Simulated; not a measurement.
Reactions of CH8FNSi2 (`F[SiH2]NC[SiH3]`).

Program: an electronic-structure code. Geometries: PBE0-D4/def2-TZVP. ΔE: electronic, gas phase. CCSD(T)/CBS is the MP2 limit (def2-TZVPP, def2-QZVPP) plus CCSD(T) − MP2 in def2-TZVPP, frozen cores. This one scheme is used for every species. Functionals use def2-TZVPP. def2 core potentials past Kr. For As, Te outer-core shells are correlated without core-valence functions, which leaves a few kJ/mol of doubt a bond. Scalar relativity is left out up to krypton. One conformer a species, not always the lowest.

```tsv
reaction	ωB97X-V (kJ/mol)	MP2/CBS(def2) (kJ/mol)
`F[SiH2]NC[SiH3]` + `[CH3][AlH][OH]` → `[CH3][AlH][O]C[SiH3]` + `N[SiH2]F`	15	22
`F[SiH2]NC[SiH3]` + `C1[SiH2][AsH]1` → `[SiH3][As]1C[SiH2]1` + `CN[SiH2]F`	-56	-68
`F[SiH2]NC[SiH3]` + `O[SiH2]F` → `F[SiH2]O[SiH3]` + `CN[SiH2]F`	-121	-125
`F[SiH2]NC[SiH3]` + `N=C=O` → `O=C=N[SiH2]F` + `NC[SiH3]`	-33	-35
`F[SiH2]NC[SiH3]` + `C#CC` → `C#CCC[SiH3]` + `N[SiH2]F`	-43	-53
`F[SiH2]NC[SiH3]` + `BNC` → `BN(C)[SiH3]` + `CN[SiH2]F`	-52	-60
`F[SiH2]NC[SiH3]` + H₂ → `F[SiH3]` + `NC[SiH3]`	49	58
`F[SiH2]NC[SiH3]` + H₂Te → `F[SiH2][TeH]` + `NC[SiH3]`	12	3
`F[SiH2]NC[SiH3]` + `OC(F)F` → `FC(F)O[SiH3]` + `CN[SiH2]F`	-99	-102
`F[SiH2]NC[SiH3]` + `CN[SiH](O)O` → `CN([SiH2]F)[SiH](O)O` + `NC[SiH3]`	-5	-6
```

Give the CCSD(T)/CBS values in the same order. (An estimate is asked.)

Computed: 18, -62, -123, -33, -48, -56, 52, 8, -100, -6 kJ/mol.

Largest T1 diagnostic: 0.018, for `N=C=O`.

Wall-clock times of runs on species here (2 to 15 atoms): PBE0-D4/def2-TZVPP single point (24 runs), 0.05 to 15 s each on 2 to 4 threads, plus one NVIDIA H100 GPU for one of the runs; PBE0-D4/def2-TZVP vibrational analysis (19 runs), 0.15 s to 3.8 min each on 2 to 4 threads. They ran on various AMD EPYC, Arm Neoverse and Intel Xeon processors (where recorded). Some hosts and some GPUs were shared, and the program was a development build.
